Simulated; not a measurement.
Ta2+, 71 electrons, occupied as [Xe] 4f14 5d3.

All-electron calculation, scalar-relativistic Kohn-Sham, LDA (Slater exchange, Perdew-Wang correlation), spin-polarised, spherical densities, finite nucleus; open shells are filled with parallel spins first (spin-orbit coupling, left out, can overturn this in heavy ions); Fermi nuclear charge, rms radius 5.3507 fm. Program: a radial shooting solver on a logarithmic mesh with Libxc functionals.

Energy parts (eV):
total: -424286.71
kinetic: 465895.15
electron-nucleus: -1046845.53
Hartree: 164977.60
exchange-correlation: -8313.93

Orbitals (lengths in bohr, moments of r in powers of bohr; <r^-3> diverges for s and p1/2; r(max) is where P^2 peaks; r(90%) holds 90 % of the orbital's charge):
| orbital | occ. | eigenvalue (eV) | r(90%) | r(max) | <r^-3> |
|---|---|---|---|---|---|
| 1s down | 1 | -67305.01 | 0.0340 | 0.01169 | - |
| 1s up | 1 | -67305.01 | 0.0340 | 0.01169 | - |
| 2s up | 1 | -11578.60 | 0.122 | 0.06691 | - |
| 2s down | 1 | -11578.49 | 0.122 | 0.06691 | - |
| 2p up | 3 | -10155.61 | 0.115 | 0.05478 | 18730 |
| 2p down | 3 | -10155.52 | 0.115 | 0.05477 | 18730 |
| 3s up | 1 | -2663.955 | 0.301 | 0.1888 | - |
| 3s down | 1 | -2663.916 | 0.301 | 0.1888 | - |
| 3p up | 3 | -2240.526 | 0.307 | 0.1866 | 4153 |
| 3p down | 3 | -2240.484 | 0.307 | 0.1866 | 4153 |
| 3d up | 5 | -1744.689 | 0.288 | 0.1519 | 537.2 |
| 3d down | 5 | -1744.616 | 0.288 | 0.1519 | 537.2 |
| 4s up | 1 | -554.8672 | 0.659 | 0.4290 | - |
| 4s down | 1 | -554.7711 | 0.659 | 0.4290 | - |
| 4p up | 3 | -415.8391 | 0.710 | 0.4496 | 961.5 |
| 4p down | 3 | -415.7419 | 0.710 | 0.4497 | 961.5 |
| 4d up | 5 | -237.6386 | 0.786 | 0.4614 | 105.9 |
| 4d down | 5 | -237.5143 | 0.785 | 0.4614 | 105.9 |
| 5s up | 1 | -89.2447 | 1.59 | 0.9889 | - |
| 5s down | 1 | -88.1339 | 1.58 | 0.9861 | - |
| 5p up | 3 | -55.7964 | 1.90 | 1.126 | 132.5 |
| 5p down | 3 | -54.3220 | 1.88 | 1.120 | 135.5 |
| 4f up | 7 | -40.6398 | 1.08 | 0.4405 | 17.25 |
| 4f down | 7 | -40.3421 | 1.06 | 0.4403 | 17.37 |
| 5d up | 3 | -19.3724 | 3.05 | 1.562 | 6.527 |
| 6s up | 0 | -19.3546 | 4.06 | 2.541 | - |
| 6s down | 0 | -17.6991 | 4.20 | 2.579 | - |
| 5d down | 0 | -17.4430 | 3.11 | 1.545 | 6.606 |
| 6p up | 0 | -13.0772 | 5.04 | 3.141 | 16.98 |
| 6p down | 0 | -11.9270 | 5.31 | 3.253 | 14.44 |

The highest occupied level is 5d up at -19.372 eV. Spin moment in Bohr magnetons: 3. Summed over all electrons, <r^2> = 41.15 bohr^2, which gives a Langevin (diamagnetic) susceptibility term of -32.6 x 10^-6 cm^3/mol. The density falls to 0.001 e/bohr^3 at r = 3.73 bohr.

The calculation behind this took 0.37 s (wall time) on one thread (processor not recorded).
